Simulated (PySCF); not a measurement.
C3H10SSeSi.
SMILES with atom numbers: `[CH3:1][Se:2][CH2:3][CH2:4][S:5][SiH3:6]` (hydrogens: H7, H8, H9 on C1; H10, H11 on C3; H12, H13 on C4; H14, H15, H16 on Si6)

Theory: TDDFT CAM-B3LYP/def2-SVPD, vertical, gas phase, core orbitals frozen in the response (PySCF 2.14.0, density-fitted response routines). Geometry: PBE0-D3(BJ)/def2-SVP, one conformer, isolated molecule. The CAM-B3LYP/def2-SVPD calculation is non-relativistic and has no spin–orbit coupling, an omission that weighs most on selenium. Torsions of this conformer, `[CH3:1][Se:2][CH2:3][CH2:4][S:5][SiH3:6]`: C1–Se2–C3–C4 49°, Se2–C3–C4–S5 49°, C3–C4–S5–Si6 56°.

Each state is given a Gaussian of 0.4 eV full width at half maximum, with ε(max) = 2.175×10⁸ f / Δν̃ (Δν̃ the width in cm⁻¹). The width is an assumption, not a result. The curve ends short of the highest state used, and states not computed would add to its high-energy end.

E (eV), ε (L mol⁻¹ cm⁻¹) and a bar:
```
     4.07          0 
     4.14          0 
     4.21          0 
     4.29          1 
     4.36          3 
     4.43          5 
     4.50          8 
     4.57         11 
     4.65         13 
     4.72         13 
     4.79         11 
     4.86          9 
     4.93         10 
     5.01         27 
     5.08         78 #
     5.15        209 #
     5.22        494 ###
     5.29       1013 #######
     5.36       1803 #############
     5.44       2917 #####################
     5.51       3789 ###########################
     5.58       4235 ##############################
     5.65       4071 #############################
     5.72       3376 ########################
     5.80       2305 ################
     5.87       1470 ##########
     5.94        906 ######
     6.01        629 ####
     6.08        575 ####
     6.16        695 #####
```

Task: Where are the band maxima, and which computed states make them?

Result: 265 nm (4.67 eV), ε about 13, made up of S1 (100%); 222 nm (5.60 eV), ε about 4300, made up of S3 (88%) (ε in L mol⁻¹ cm⁻¹; maxima over ε = 5, shares over 10%). At its high-energy end, 6.16 eV, the curve is still rising (ε about 690, from S5 and S6). The states used: S1 4.67 eV (f 0.0002); S2 5.45 eV (f 0.0073); S3 5.60 eV (f 0.055); S4 5.78 eV (f 0.0046); S5 6.04 eV (f 0.0024); S6 6.32 eV (f 0.010); S7 6.54 eV (f 0.012); S8 6.57 eV (f 0.0009); S9 6.71 eV (f 0.0053); S10 6.76 eV (f 0.019).

Task: Coming from long wavelengths, where does ε first pass 100 L mol⁻¹ cm⁻¹?

Result: At about 243 nm (5.10 eV), 0.43 eV above S1.

Task: What would ε be at 5.60 eV, the highest of these maxima, with half the width (0.2 eV)?

Result: About 7750 L mol⁻¹ cm⁻¹ against 4250, a factor of about 1.8; a lone state at its own centre would give exactly 2.

Task: On this curve, what absorbance would a 10⁻⁵ mol/L sample give at 248 nm over a 1 cm path?

Result: 248 nm is 4.999 eV, where ε is about 23 L mol⁻¹ cm⁻¹, so A = ε c l ≈ 0.00023 (Beer–Lambert, with the gas-phase spectrum and the assumed width).

All these states lie below the vertical ionisation energy of 8.15 eV (ΔSCF).

Hardware: Arm Neoverse V2, one thread, no GPU, on a shared host. Cost: 3.3 min wall.
